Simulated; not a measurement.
Problem. These are the eigenvalues of the occupied orbitals of an atom or ion with whole-number occupations (eV). Method: scalar-relativistic Kohn-Sham, SCAN, spin-polarised, spherical densities, finite nucleus; meta-GGA in the generalised Kohn-Sham scheme; Fermi nuclear charge, rms radius of each element as measured or else 0.836 A^(1/3) + 0.57 fm; computed with a radial shooting solver on a logarithmic mesh with Libxc functionals.

| orbital | eigenvalue |
|---|---|
| 1s up | -129116.4 |
| 1s down | -129057.6 |
| 2s up | -31512.76 |
| 2s down | -31420.23 |
| 2p up | -27733.25 |
| 2p down | -27625.86 |

Which element is it, and in what charge state? The configuration may be excited. Open shells, if any, are filled with parallel spins first.

Solution. Z = 93, neptunium, charge +85: Np85+ in [He] 2s2 2p4. The list shows which subshells hold electrons but not how many an open one holds; the 1s level, -4744.9 hartree, gives Z - s = 97.4 by -(Z - s)^2/2, which with screening and relativity narrows Z to a few neighbours, and the depths of the outer levels then fix element, charge and occupations together.

Timing: the calculation behind this took 0.08 s on one thread (processor not recorded).
